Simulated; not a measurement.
Cost and difference from CCSD(T) for BHF (multiplicity 2, 68 basis functions): one start relaxed (with any descent from a saddle) and its vibrations computed at each level with the program in def2-TZVP; correlated levels with the program's default frozen cores. Costs are ratios of processor time on one shared machine, given to one figure, and levels within a factor of 2 count as equal; they include the program's searches for a lower electronic state, finite-difference vibrations and, for the cheapest levels, a share of start-up time. The cheapest run took about 20 core-seconds; the ratios of the correlated levels grow steeply with the size of the molecule.

End geometry at CCSD(T) (unrestricted):

```xyz
3

B      0.0000     0.3495     0.0726
H      0.0000    -0.3502     1.0537
F      0.0000    -0.1734    -1.1263
```
Charge 0, spin multiplicity 2.

| level | relative cost | geometry steps | largest bond-length difference (Å) | mean absolute wavenumber difference, modes matched by rank (cm⁻¹) |
|---|---|---|---|---|
| HF | 1 | 13 | 0.015 | 78 |
| r2SCAN0 | 3 | 13 | 0.010 | 17 |
| MP2 | 3 | 14 | 0.006 | 28 |
| CCSD(T) | 50 | 13 | zero by definition | zero by definition |

CCSD(T) costs about 50 times the cheapest level here. Below it, the mean wavenumber difference runs from 17 cm⁻¹ (r2SCAN0) to 78 cm⁻¹ (HF).

CCSD(T) is a level with limits of its own, so these are differences from it and not errors.
